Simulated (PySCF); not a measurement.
Structure revision by computed shifts

A compound C5H8NP gives the data below (simulated from a calculation) and was assigned the structure `Cc1cn(C)cp1`.

¹³C{¹H} NMR (computed): δ 178.4 (C), 134.9 (CH), 128.4 (CH), 29.7 (CH2), 22.8 (CH3).

¹H NMR (500 MHz, computed): δ 8.54 (br s, 1H), 7.41 (m, 1H), 7.20 (m, 1H), 2.97 (m, 2H), 1.29 (t, 3H).

Single conformer, isolated molecule, averaged over atoms made equivalent by symmetry, fast rotation or ring inversion, no relativistic terms. σ from GIAO-PBE0/pcSseg-1; GFN2-xTB geometry; PySCF.

Scale: TMS for ¹H (31.72 ppm), ¹³C (186.93 ppm) (reference shieldings calculated alike).

(1) Compare with the shifts computed for the proposed structure, pairing carbons in order of shift.

(2) Which isomer fits?

Answers

(1) Mapped SMILES: `[CH3:1][c:2]1[cH:3][n:4]([CH3:5])[cH:6][p:7]1`. Each H is labelled by its parent atom.

```csv
atom,computed for proposal,given list,difference
C6,161.8,178.4,-16.6
C2,154.3,134.9,+19.4
C3,131.5,128.4,+3.1
C5,40.3,29.7,+10.6
C1,18.3,22.8,-4.5
```

The rms difference is 12.6 ppm and the largest +19.4 ppm at C2 (substituted aromatic carbon). The carbon types in order of shift don't match either: CH, C, CH, CH3, CH3 for the proposal against C, CH, CH, CH2, CH3 in the data. The proposal doesn't fit.

(2) `InChI=1S/C5H8NP/c1-2-5-6-3-4-7-5/h3-4,6H,2H2,1H3`.

1. δC 178.4: substituted aromatic carbon next to a ring nitrogen.
2. δC 134.9: aromatic CH; the aromatic region.
3. δC 128.4: aromatic CH next to a ring nitrogen.
4. δH 8.54: hydrogen on a pyrrole-type ring nitrogen; exchangeable; this is the value without hydrogen bonding to other molecules.

Other isomers checked: C/C=P/CCC#N (rms 45.8 ppm).

The data come from this structure; uniqueness wasn't tested.

The OH or NH signal is concentration- and solvent-dependent in practice; the value given is the gas-phase one. Splittings by ³¹P in the carbon and heteronuclear signals aren't shown, as no couplings were computed. Shifts are as computed. Against solution values, carbons near 30 ppm lie about +3 ppm off and those near 130 ppm about +5 ppm. Of 1211 compounds with measured shifts, 218 miss one by over three times the rms of a fit or turn the order of signals round; such compounds aren't used in these exercises. No couplings were computed; multiplicities are counted from neighbouring protons, with m where these are inequivalent, close in shift, in a saturated or five-membered ring or joined by F or P, and br s for small geminal =CH2 splittings.

Run times: 3 timed runs behind this (PBE0/pcSseg-1 NMR shielding; inputs of 15 atoms) took 17 to 72 s of wall time each, on one thread of Arm Neoverse V2 (where recorded). Some hosts were shared with other jobs, which can slow a run.
